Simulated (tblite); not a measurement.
C6H6Br (charge +1).
Numbering: `[Br:1][C:2]1=[CH:3][CH:4]=[CH:5][CH+:6][CH2:7]1` (hydrogens: H8 on C3; H9 on C4; H10 on C5; H11 on C6; H12, H13 on C7)
Bond orders are those of one Lewis drawing.

Computed with GFN2-xTB (tblite), gas phase: L-BFGS steps from a force-field or distance-geometry start until the largest atomic force falls under 0.01 eV/Å.

Step 0: E = -530.0555 eV
```
atom  x, y, z in Å  |  force x, y, z in eV/Å
Br1     2.7797    1.4399   -0.5354    0.020   0.132  -0.022
C2      1.0865    0.6976   -0.2213    1.651  -2.034  -0.192
C3      0.0105    1.4459    0.0018   -2.966   1.044   0.452
C4     -1.2881    0.8487    0.2377    1.850   2.036  -0.192
C5     -1.4437   -0.4918    0.2830    1.510  -3.561  -0.416
C6     -0.3302   -1.3767    0.0575   -0.806   2.141   0.233
C7      1.0475   -0.8138   -0.2074   -2.033   0.526   0.685
H8      0.0570    2.5386   -0.0063    0.060  -0.402  -0.006
H9     -2.1292    1.4979    0.4106   -0.061   0.155  -0.022
H10    -2.4209   -0.9331    0.4672    0.244   0.065  -0.028
H11    -0.4820   -2.4497    0.0877    0.139   0.192  -0.027
H12     1.7223   -1.2041    0.5686    0.074  -0.042  -0.217
H13     1.3864   -1.1989   -1.1614    0.319  -0.252  -0.249
```

Problem. Estimate the geometry and energy of step 1. (The exact step hangs on the optimiser's Hessian estimate; all steps are aligned on step 0, rigid shifts and turns removed.)

Solution. E = -530.3423 eV, largest force 1.057 eV/Å
```
atom  x, y, z in Å  |  force x, y, z in eV/Å
Br1     2.7800    1.4418   -0.5357   -0.151   0.011   0.014
C2      1.1100    0.6686   -0.2241   -0.778   0.290   0.289
C3     -0.0319    1.4608    0.0083    0.901  -0.480  -0.273
C4     -1.2617    0.8778    0.2349   -0.141  -0.883   0.158
C5     -1.4222   -0.5427    0.2770    0.202   0.713  -0.143
C6     -0.3417   -1.3461    0.0609   -0.081  -0.552   0.072
C7      1.0184   -0.8063   -0.1976   -0.459   0.024   0.053
H8      0.0578    2.5328   -0.0064    0.051   0.144  -0.014
H9     -2.1301    1.5001    0.4103    0.079   0.001  -0.037
H10    -2.4174   -0.9322    0.4668    0.276  -0.052  -0.045
H11    -0.4801   -2.4469    0.0873    0.285   0.835  -0.051
H12     1.7234   -1.2047    0.5655   -0.185   0.006  -0.372
H13     1.3910   -1.2025   -1.1650    0.000  -0.058   0.347
```

The energy changes by -0.2867 eV. The first-order estimate −F·Δx gives -0.7216 eV and the mean of the old and new forces, exact on a quadratic surface, -0.2936 eV. The step makes an angle of 0° with the force vector and moves no atom by more than 0.056 Å.

What follows is the cost of the whole relaxation. Time: 0.13 s wall. Hardware: one thread of an Arm Neoverse N1, shared host.
